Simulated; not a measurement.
F2O (SMILES FOF), singlet, geometry from GFN2-xTB.

The program was given this input:
Input:
```yaml
crystal:
  periodic: [false, false, false]
  atoms:
    - {symbol: F, position_ang: [0.01888970, 1.09187156, -0.24723650]}
    - {symbol: O, position_ang: [-0.02243225, -0.00276003, 0.56897714]}
    - {symbol: F, position_ang: [0.00105008, -1.08941820, -0.25852096]}
basis:
  gaussian:
    orbitals: pcseg-1.json
hamiltonian:
  xc: blyp
```
The basis file holds pcseg-1 in the JSON format of the Basis Set Exchange.

Question: What number of basis functions does BLYP/pcseg-1 give?

Answer: 42

Question: Predict the total energy from BLYP/pcseg-1.

Answer: -274.6044 Eh
